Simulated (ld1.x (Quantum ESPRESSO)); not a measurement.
# Transferability test, RRKJ potential for americium (Am)

| Item | Value |
| --- | --- |
| Element | Am |
| Generator | ld1.x (Quantum ESPRESSO) 7.5 |
| Type | norm-conserving RRKJ (Kleinman–Bylander form) |
| Functional | LDA (PZ) |
| Relativity | scalar-relativistic |
| Frozen core | [Xe] 4f14 5d10 5f6 |
| Valence charge | 11 |
| Reference configuration | 6s2 6p6 6d1 7s0.5 7p0 (charge +1.5) |
| Partial waves | 6p (bound): rc 2.50 bohr; 6d (bound): rc 3.40 bohr; 6f channel at -0.1 Ry: rc 2.65 bohr; 6s (bound): rc 2.20 bohr |
| Local potential | the s channel |
| Core correction | none |

Occupied shells without a wave of their own: 7s. They enter only through the test configuration that unscreens the potential.

Energies are relative to the spin-unpolarised reference configuration 6s2 6p6 6d1 7s0.5 7p0; without spin polarisation the order of configurations can differ from experiment.

Problem. Give the all-electron excitation energy and the error of the potential for: 6s2 6p6 6d1 7s2 7p0; 6s2 6p6 6d1 7s1 7p0; 6s2 6p6 6d1 7s0 7p0; 6s2 6p6 6d1 7s1 7p1; 6s2 6p6 6d0 7s2 7p0; 6s2 6p6 6d0 7s2 7p1; 6s2 6p6 6d1 7s0 7p2.

Solution.

```csv
valence configuration,charge,ΔE all-electron (eV),error AE − PS (meV)
6s2 6p6 6d1 7s2 7p0,0,-13.013,+2560
6s2 6p6 6d1 7s1 7p0,+1,-5.740,+1080
6s2 6p6 6d1 7s0 7p0,+2,7.214,-1389
6s2 6p6 6d1 7s1 7p1,0,-9.450,+1148
6s2 6p6 6d0 7s2 7p0,+1,-7.528,+3340
6s2 6p6 6d0 7s2 7p1,0,-11.481,+3191
6s2 6p6 6d1 7s0 7p2,0,-5.603,-657
```

Levels in the configuration 6s2 6p6 6d1 7s1 7p1:

| level | all-electron (eV) | pseudo (eV) |
| --- | --- | --- |
| 6s | -55.808 | -55.015 |
| 6p | -27.011 | -26.359 |
| 6d | -3.460 | -3.154 |
| 7s | -5.604 | -7.270 |
| 7p | -1.897 | -1.964 |

These tests converged, but a pseudo level misses the all-electron one widely, so the file describes the atom poorly there or has found another state: 6s2 6p6 6d1 7s2 7p0: 7s by 1.1 eV; 6s2 6p6 6d1 7s0 7p0: empty 7s by 3.1 eV; 6s2 6p6 6d1 7s1 7p1: 7s by 1.7 eV (a node warning on the way); 6s2 6p6 6d0 7s2 7p1: 7s by 1.3 eV.

Note: ghost state, extra bound levels that the all-electron valence spectrum of the same l lacks: f at -399.4 eV. A true bound ghost makes a file unfit for plane-wave use. The potential misses its own reference levels by up to 2.4 eV, so it is not fit for use.

Run time: the calculation behind this took 2.8 s of wall time on one thread (processor not recorded).
